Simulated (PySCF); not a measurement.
# Diatomics of Se with the sixth-period p block

HF with double-zeta basis sets in PySCF, for the lowest determinant that a PBE0 search found; no spin–orbit coupling. De refers to high-spin ground-configuration atoms. A positive dipole means M(−)Se(+).

```json
{"M": "Tl", "basis": "def2-SVP", "reference": "UHF", "state (unpaired electrons)": "doublet (π ↑)", "Re (Å)": "2.765", "ωe (cm⁻¹)": "172", "De (eV)": "1.63", "μ (D)": "-4.19"}
{"M": "Pb", "basis": "def2-SVP", "reference": "RHF", "state (unpaired electrons)": "singlet (closed shell)", "Re (Å)": "2.400", "ωe (cm⁻¹)": "314", "De (eV)": "1.82", "μ (D)": "-4.52"}
{"M": "At", "basis": "def2-SVP", "reference": "UHF", "state (unpaired electrons)": "doublet (π ↑)", "Re (Å)": "2.609", "ωe (cm⁻¹)": "219", "De (eV)": "0.42", "μ (D)": "-0.45"}
```

The shortest bond is that of PbSe (2.400 Å), the longest that of TlSe (2.765 Å).

The state changes along the series, so neighbouring rows are not always alike in their bonding.

Spin–orbit coupling is left out, which matters for elements this heavy, above all for dissociation energies. Where the molecule has an RHF reference, its open-shell atoms are computed with UHF. Hartree–Fock leaves out correlation, which carries a large part of most bond energies and some tenths to 1 eV of ionisation energies. States were picked by a PBE0 search and need not be the measured ground states.
